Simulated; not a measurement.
Pu3+, 91 electrons, occupied as [Rn] 5f5 (the NIST ground configuration).

All-electron calculation, Dirac Kohn-Sham, HCTH/407, spin-unpolarised, spherical densities, point nucleus; open shells fill j = l - 1/2 first. Program: a radial shooting solver on a logarithmic mesh with Libxc functionals.

Energy parts (hartree):
part                       energy
total                 -29705.7386
kinetic                36908.5764
electron-nucleus      -77070.5665
Hartree                10969.4567
exchange-correlation    -513.2052

Orbitals (lengths in bohr, moments of r in powers of bohr):
| orbital | occ. | eigenvalue (hartree) | <1/r> | <r^2> | small-component weight |
|---|---|---|---|---|---|
| 1s1/2 | 2 | -4487.152 | 128.0 | 0.0002458 | 1.34e-01 |
| 2s1/2 | 2 | -846.1908 | 32.50 | 0.003609 | 3.18e-02 |
| 2p1/2 | 2 | -816.4809 | 32.36 | 0.002476 | 3.19e-02 |
| 2p3/2 | 4 | -659.7801 | 23.37 | 0.003638 | 2.67e-02 |
| 3s1/2 | 2 | -215.9101 | 11.79 | 0.02336 | 1.09e-02 |
| 3p1/2 | 2 | -202.4320 | 11.67 | 0.02095 | 1.09e-02 |
| 3p3/2 | 4 | -166.0977 | 9.289 | 0.02704 | 9.37e-03 |
| 3d3/2 | 4 | -145.0093 | 9.196 | 0.02022 | 9.27e-03 |
| 3d5/2 | 6 | -137.7205 | 8.727 | 0.02183 | 8.89e-03 |
| 4s1/2 | 2 | -56.44955 | 5.056 | 0.1078 | 4.01e-03 |
| 4p1/2 | 2 | -50.34260 | 4.940 | 0.1072 | 3.91e-03 |
| 4p3/2 | 4 | -40.74903 | 4.119 | 0.1342 | 3.31e-03 |
| 4d3/2 | 4 | -31.09836 | 3.944 | 0.1327 | 3.11e-03 |
| 4d5/2 | 6 | -29.34419 | 3.779 | 0.1412 | 2.97e-03 |
| 4f5/2 | 6 | -16.62563 | 3.522 | 0.1329 | 2.63e-03 |
| 4f7/2 | 8 | -16.15889 | 3.460 | 0.1370 | 2.57e-03 |
| 5s1/2 | 2 | -13.39243 | 2.260 | 0.4564 | 1.32e-03 |
| 5p1/2 | 2 | -10.98050 | 2.146 | 0.4935 | 1.22e-03 |
| 5p3/2 | 4 | -8.64244 | 1.839 | 0.6182 | 1.01e-03 |
| 5d3/2 | 4 | -5.12019 | 1.619 | 0.7726 | 8.16e-04 |
| 5d5/2 | 6 | -4.77104 | 1.556 | 0.8255 | 7.70e-04 |
| 6s1/2 | 2 | -2.76763 | 0.9559 | 2.183 | 3.25e-04 |
| 6p1/2 | 2 | -2.05569 | 0.8517 | 2.694 | 2.63e-04 |
| 6p3/2 | 4 | -1.66120 | 0.7281 | 3.512 | 2.02e-04 |
| 5f5/2 | 5 | -1.07103 | 1.043 | 1.952 | 3.73e-04 |
| 5f7/2 | 0 | -1.02854 | 1.017 | 2.057 | 3.56e-04 |
| 6d3/2 | 0 | -0.85724 | 0.5219 | 6.652 | 1.05e-04 |
| 7s1/2 | 0 | -0.83264 | 0.3991 | 11.16 | 6.81e-05 |
| 6d5/2 | 0 | -0.82362 | 0.5014 | 7.139 | 9.74e-05 |
| 7p1/2 | 0 | -0.65795 | 0.3518 | 14.31 | 5.49e-05 |
| 7p3/2 | 0 | -0.58381 | 0.3216 | 17.22 | 4.88e-05 |

The highest occupied level is 5f5/2 at -29.144 eV. The density falls to 0.001 e/bohr^3 at r = 3.52 bohr. For comparison, the ionisation energy in NIST's Atomic Spectra Database is 35.0 eV (semi-empirical). In exact Kohn-Sham theory the highest level is minus the ionisation energy, but local and semilocal functionals leave it too shallow, through self-interaction and a potential that decays too fast; potentials with the right tail come closer. Summed over all electrons, <r^2> = 50.65 bohr^2, which gives a Langevin (diamagnetic) susceptibility term of -40.1 x 10^-6 cm^3/mol.

Beside tabulated values, note that spin-unpolarised runs miss the spin-polarisation part of the exchange energy of open shells.

Run time: the calculation behind this needed 0.23 s on one thread (processor not recorded).
